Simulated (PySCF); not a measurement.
A series of related molecules.

All values: PBE0/pcSseg-1 (PySCF) at GFN2-xTB geometries, gas phase, one conformer each.

(1) Rank by the highest Hirshfeld charge on any atom, lowest value first.
A. `CCS[SiH2]CC[SiH3]`
B. `CCSC[SiH2]C[SiH3]`
C. `CCOCCC[SiH3]`

(2) Rank by HOMO energy, lowest first.
A. `CCSC[SiH2]C[SiH3]`
B. `S([SiH2]C)CCC[SiH3]`
C. `CCOCCC[SiH3]`
D. `C=CSCCC[SiH3]`

(3) Rank by the highest IAO charge on any atom, highest value first.
A. `C[SiH2]SCCC[SiH3]`
B. `CCSC[SiH2]C[SiH3]`
C. `S(C)CCC[SiH3]`
D. `CCSCCC(=O)[SiH3]`
E. `[C@@H](C)(SCCC[SiH3])F`

Results:

(1) C (+0.307 e), A (+0.318 e), B (+0.331 e).

(2) C (-7.39 eV), B (-6.74 eV), D (-6.23 eV), A (-6.11 eV).

(3) B (+0.757 e), A (+0.689 e), C (+0.603 e), E (+0.585 e), D (+0.540 e).

All values together:

```json
{"SMILES": "CCSCCC[SiH3]", "change": "parent", "formula": "C5H14SSi", "μ (D)": "1.48", "HOMO (eV)": "-6.33", "LUMO (eV)": "0.78", "lowest IAO charge (e)": "-0.537 (C)", "highest IAO charge (e)": "+0.601 (Si)", "lowest Hirshfeld charge (e)": "-0.162 (C)", "highest Hirshfeld charge (e)": "+0.313 (Si)"}
{"SMILES": "CCOCCC[SiH3]", "change": "S replaced by O", "formula": "C5H14OSi", "μ (D)": "1.11", "HOMO (eV)": "-7.39", "LUMO (eV)": "1.02", "lowest IAO charge (e)": "-0.535 (C)", "highest IAO charge (e)": "+0.585 (Si)", "lowest Hirshfeld charge (e)": "-0.157 (C)", "highest Hirshfeld charge (e)": "+0.307 (Si)"}
{"SMILES": "C=CSCCC[SiH3]", "change": "C-C bond made double", "formula": "C5H12SSi", "μ (D)": "1.34", "HOMO (eV)": "-6.23", "LUMO (eV)": "0.34", "lowest IAO charge (e)": "-0.530 (C)", "highest IAO charge (e)": "+0.604 (Si)", "lowest Hirshfeld charge (e)": "-0.152 (C)", "highest Hirshfeld charge (e)": "+0.319 (Si)"}
{"SMILES": "CSCCC[SiH3]", "change": "terminal C group replaced by H", "formula": "C4H12SSi", "μ (D)": "1.51", "HOMO (eV)": "-6.27", "LUMO (eV)": "0.73", "lowest IAO charge (e)": "-0.531 (C)", "highest IAO charge (e)": "+0.603 (Si)", "lowest Hirshfeld charge (e)": "-0.154 (C)", "highest Hirshfeld charge (e)": "+0.316 (Si)"}
{"SMILES": "CCS[SiH2]CC[SiH3]", "change": "C replaced by Si", "formula": "C4H14SSi2", "μ (D)": "1.72", "HOMO (eV)": "-6.73", "LUMO (eV)": "0.49", "lowest IAO charge (e)": "-0.533 (C)", "highest IAO charge (e)": "+0.677 (Si)", "lowest Hirshfeld charge (e)": "-0.158 (C)", "highest Hirshfeld charge (e)": "+0.318 (Si)"}
{"SMILES": "C[C@@H](F)SCCC[SiH3]", "change": "H on C replaced by F", "formula": "C5H13FSSi", "μ (D)": "1.87", "HOMO (eV)": "-6.79", "LUMO (eV)": "0.76", "lowest IAO charge (e)": "-0.537 (C)", "highest IAO charge (e)": "+0.585 (Si)", "lowest Hirshfeld charge (e)": "-0.163 (C)", "highest Hirshfeld charge (e)": "+0.308 (Si)"}
{"SMILES": "[SiH3]C1CCSCC1", "change": "ring closed by a new C-C bond", "formula": "C5H12SSi", "μ (D)": "1.46", "HOMO (eV)": "-6.27", "LUMO (eV)": "0.73", "lowest IAO charge (e)": "-0.367 (C)", "highest IAO charge (e)": "+0.592 (Si)", "lowest Hirshfeld charge (e)": "-0.107 (C)", "highest Hirshfeld charge (e)": "+0.312 (Si)"}
{"SMILES": "CCSCCC(=O)[SiH3]", "change": "CH2 replaced by C=O", "formula": "C5H12OSSi", "μ (D)": "1.78", "HOMO (eV)": "-6.27", "LUMO (eV)": "-1.29", "lowest IAO charge (e)": "-0.417 (C)", "highest IAO charge (e)": "+0.540 (Si)", "lowest Hirshfeld charge (e)": "-0.196 (O)", "highest Hirshfeld charge (e)": "+0.312 (Si)"}
{"SMILES": "CCSC[SiH2]C[SiH3]", "change": "C replaced by Si", "formula": "C4H14SSi2", "μ (D)": "1.43", "HOMO (eV)": "-6.11", "LUMO (eV)": "0.42", "lowest IAO charge (e)": "-0.825 (C)", "highest IAO charge (e)": "+0.757 (Si)", "lowest Hirshfeld charge (e)": "-0.247 (C)", "highest Hirshfeld charge (e)": "+0.331 (Si)"}
{"SMILES": "C[SiH2]SCCC[SiH3]", "change": "C replaced by Si", "formula": "C4H14SSi2", "μ (D)": "2.17", "HOMO (eV)": "-6.74", "LUMO (eV)": "0.58", "lowest IAO charge (e)": "-0.722 (C)", "highest IAO charge (e)": "+0.689 (Si)", "lowest Hirshfeld charge (e)": "-0.213 (C)", "highest Hirshfeld charge (e)": "+0.324 (Si)"}
```

Conformers: `[CH3:1][CH2:2][S:3][CH2:4][CH2:5][CH2:6][SiH3:7]` with C1–C2–S3–C4 65°, C2–S3–C4–C5 65°, S3–C4–C5–C6 61°, C4–C5–C6–Si7 -176°; `[CH3:1][CH2:2][O:3][CH2:4][CH2:5][CH2:6][SiH3:7]` with C1–C2–O3–C4 180°, C2–O3–C4–C5 -179°, O3–C4–C5–C6 60°, C4–C5–C6–Si7 62°; `[CH2:1]=[CH:2][S:3][CH2:4][CH2:5][CH2:6][SiH3:7]` with C1–C2–S3–C4 0°, C2–S3–C4–C5 179°, S3–C4–C5–C6 179°, C4–C5–C6–Si7 -179°; `[CH3:1][S:2][CH2:3][CH2:4][CH2:5][SiH3:6]` with C1–S2–C3–C4 -72°, S2–C3–C4–C5 -175°, C3–C4–C5–Si6 180°; `[CH3:1][CH2:2][S:3][SiH2:4][CH2:5][CH2:6][SiH3:7]` with C1–C2–S3–Si4 70°, C2–S3–Si4–C5 -100°, S3–Si4–C5–C6 -56°, Si4–C5–C6–Si7 178°; `[CH3:1][C@@H:2]([F:3])[S:4][CH2:5][CH2:6][CH2:7][SiH3:8]` with C1–C2–S4–C5 176°, C2–S4–C5–C6 -77°, S4–C5–C6–C7 -56°, C5–C6–C7–Si8 -62°; `[SiH3:1][CH:2]1[CH2:3][CH2:4][S:5][CH2:6][CH2:7]1` with Si1–C2–C3–C4 175°, C2–C3–C4–S5 64°, C3–C4–S5–C6 -57°, C4–S5–C6–C7 57°; `[CH3:1][CH2:2][S:3][CH2:4][CH2:5][C:6](=[O:7])[SiH3:8]` with C1–C2–S3–C4 -81°, C2–S3–C4–C5 -101°, S3–C4–C5–C6 80°, C4–C5–C6–O7 16°; `[CH3:1][CH2:2][S:3][CH2:4][SiH2:5][CH2:6][SiH3:7]` with C1–C2–S3–C4 -102°, C2–S3–C4–Si5 65°, S3–C4–Si5–C6 165°, C4–Si5–C6–Si7 56°; `[CH3:1][SiH2:2][S:3][CH2:4][CH2:5][CH2:6][SiH3:7]` with C1–Si2–S3–C4 97°, Si2–S3–C4–C5 -66°, S3–C4–C5–C6 -57°, C4–C5–C6–Si7 -64°.

Task: Give the shifts from the parent, `CCSCCC[SiH3]`.

Result: 
```csv
SMILES,change in μ (D),change in HOMO (eV),change in LUMO (eV)
CCOCCC[SiH3],-0.37,-1.06,+0.24
C=CSCCC[SiH3],-0.14,+0.10,-0.44
CSCCC[SiH3],+0.03,+0.06,-0.05
CCS[SiH2]CC[SiH3],+0.24,-0.40,-0.29
C[C@@H](F)SCCC[SiH3],+0.39,-0.46,-0.02
[SiH3]C1CCSCC1,-0.02,+0.06,-0.05
CCSCCC(=O)[SiH3],+0.30,+0.06,-2.07
CCSC[SiH2]C[SiH3],-0.05,+0.22,-0.36
C[SiH2]SCCC[SiH3],+0.69,-0.41,-0.20
```

Time and hardware: 10 timed runs behind this (PBE0/pcSseg-1 NMR shielding; inputs of 18 to 21 atoms) took 31 s to 3.1 min of wall time each (median 68 s), on one thread of various AMD EPYC, Arm Neoverse and Intel Xeon processors. The hosts were shared with other jobs, which can slow a run.
